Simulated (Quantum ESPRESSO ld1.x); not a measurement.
Neutral einsteinium, configuration [Hg] 5f11 6p4 7s2 6f2 (not the ground configuration). Method: Dirac Kohn-Sham, Engel-Vosko exchange with Perdew-Wang LDA correlation, spin-unpolarised, spherical densities, point nucleus; open shells fill j = l - 1/2 first; computed with ld1.x of Quantum ESPRESSO 7.5.

Unscreened Slater integrals over Kohn-Sham orbitals (eV). Large and small components are both included. Empty in this configuration: 6f7/2.

\begin{tabular}{lr}
integral & value \\ \hline
F0(6f5/2,6f5/2) & 2.4304 \\
F2(6f5/2,6f5/2) & 1.2702 \\
F4(6f5/2,6f5/2) & 0.82975 \\
F0(6f5/2,7s1/2) & 3.1438 \\
G3(6f5/2,7s1/2) & 0.23246 \\
F0(6f5/2,5f7/2) & 3.1918 \\
F2(6f5/2,5f7/2) & 0.13483 \\
F4(6f5/2,5f7/2) & 0.030216 \\
G2(6f5/2,5f7/2) & 0.019930 \\
G4(6f5/2,5f7/2) & 0.015009 \\
G6(6f5/2,5f7/2) & 0.011562 \\
F0(6f5/2,5f5/2) & 3.1925 \\
F2(6f5/2,5f5/2) & 0.12849 \\
F4(6f5/2,5f5/2) & 0.028558 \\
G0(6f5/2,5f5/2) & 0.019205 \\
G2(6f5/2,5f5/2) & 0.019577 \\
G4(6f5/2,5f5/2) & 0.014676 \\
F0(6f5/2,6f7/2) & 2.4228 \\
F2(6f5/2,6f7/2) & 1.2680 \\
F4(6f5/2,6f7/2) & 0.82879 \\
G2(6f5/2,6f7/2) & 1.2680 \\
G4(6f5/2,6f7/2) & 0.82877 \\
G6(6f5/2,6f7/2) & 0.60803 \\
F0(7s1/2,7s1/2) & 7.8461 \\
F0(7s1/2,5f7/2) & 9.8595 \\
G3(7s1/2,5f7/2) & 0.61266 \\
F0(7s1/2,5f5/2) & 9.8866 \\
G3(7s1/2,5f5/2) & 0.57877 \\
F0(7s1/2,6f7/2) & 3.1200 \\
G3(7s1/2,6f7/2) & 0.22026 \\
F0(5f7/2,5f7/2) & 22.123 \\
F2(5f7/2,5f7/2) & 10.931 \\
F4(5f7/2,5f7/2) & 7.1184 \\
F6(5f7/2,5f7/2) & 5.2196 \\
F0(5f7/2,5f5/2) & 22.437 \\
F2(5f7/2,5f5/2) & 11.095 \\
F4(5f7/2,5f5/2) & 7.2299 \\
G2(5f7/2,5f5/2) & 11.078 \\
G4(5f7/2,5f5/2) & 7.2206 \\
G6(5f7/2,5f5/2) & 5.2970 \\
F0(5f7/2,6f7/2) & 3.1676 \\
F2(5f7/2,6f7/2) & 0.13252 \\
F4(5f7/2,6f7/2) & 0.030284 \\
F6(5f7/2,6f7/2) & 0.016233 \\
G0(5f7/2,6f7/2) & 0.021027 \\
G2(5f7/2,6f7/2) & 0.021292 \\
G4(5f7/2,6f7/2) & 0.015903 \\
G6(5f7/2,6f7/2) & 0.012222 \\
F0(5f5/2,5f5/2) & 22.764 \\
F2(5f5/2,5f5/2) & 11.275 \\
F4(5f5/2,5f5/2) & 7.3546 \\
F0(5f5/2,6f7/2) & 3.1684 \\
F2(5f5/2,6f7/2) & 0.12643 \\
F4(5f5/2,6f7/2) & 0.028768 \\
G2(5f5/2,6f7/2) & 0.021059 \\
G4(5f5/2,6f7/2) & 0.015643 \\
G6(5f5/2,6f7/2) & 0.012009 \\
F0(6f7/2,6f7/2) & 2.4153 \\
F2(6f7/2,6f7/2) & 1.2660 \\
F4(6f7/2,6f7/2) & 0.82793 \\
F6(6f7/2,6f7/2) & 0.60753 \\
\end{tabular}

Run time: the run behind this needed 1.4 s on one thread (processor not recorded).
